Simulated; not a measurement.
The rhenium ion Re2+, configuration [Xe] 4f14 5d5 (the NIST ground configuration). Method: Dirac Kohn-Sham, exchange-only B88, spin-unpolarised, spherical densities, point nucleus; open shells fill j = l - 1/2 first; computed with a radial shooting solver on a logarithmic mesh with Libxc functionals.

Normalised radial functions P(r) = r R(r) (large component), r in bohr:

```
   r/bohr * 4f5/2, o 5d3/2 (the largest magnitude, 1.34, reaches the edge; | marks zero, & curves that meet)
 0.001447                             &
 0.001685                             &
 0.001961                             &
 0.002283                             &
  0.00268                             &
 0.003119                             &
 0.003632                             &
 0.004228                             &
 0.004922                             &
  0.00573                             &
 0.006724                             &
 0.007828                             &
 0.009113                             &
  0.01061                             &
  0.01235                             &
  0.01438                             &
  0.01687                             &
  0.01964                             &
  0.02287                             &
  0.02662                             *o
  0.03099                             *o
  0.03637                             *o
  0.04234                             * o
  0.04929                             |*o
  0.05738                             |* o
   0.0668                             |* o
  0.07776                             | * o
  0.09126                             |  * o
   0.1062                             |   *o
   0.1237                             |    o*
    0.144                             |   o    *
   0.1676                             |  o        *
   0.1951                             |o             *
    0.229                           o |                  *
   0.2666                         o   |                     *
   0.3103                       o     |                        *
   0.3613                      o      |                         *
   0.4206                      o      |                          *
   0.4936                        o    |                         *
   0.5746                           o |                       *
   0.6689                             |  o                 *
   0.7787                             |      o         *
   0.9066                             |          o  *
    1.055                             |         *   o
    1.239                             |      *        o
    1.442                             |    *          o
    1.679                             |  *            o
    1.954                             | *           o
    2.275                             |*         o
    2.648                             *        o
    3.108                             *     o
    3.618                             *   o
    4.212                             * o
    4.903                             *o
    5.708                             *o
    6.645                             &
    7.798                             &
    9.079                             &
    10.57                             &
```

4f5/2: eigenvalue -58.452 eV, 0 radial nodes, <r> = 0.577 bohr, 90 % of the charge inside 0.948 bohr. 5d3/2: eigenvalue -20.732 eV, 2 radial nodes at r = 0.205, 0.609 bohr, <r> = 1.77 bohr, 90 % of the charge inside 2.75 bohr.

Timing: the run behind this took 0.2 s of wall time on one thread of Arm Neoverse V2. The host was shared with other jobs.
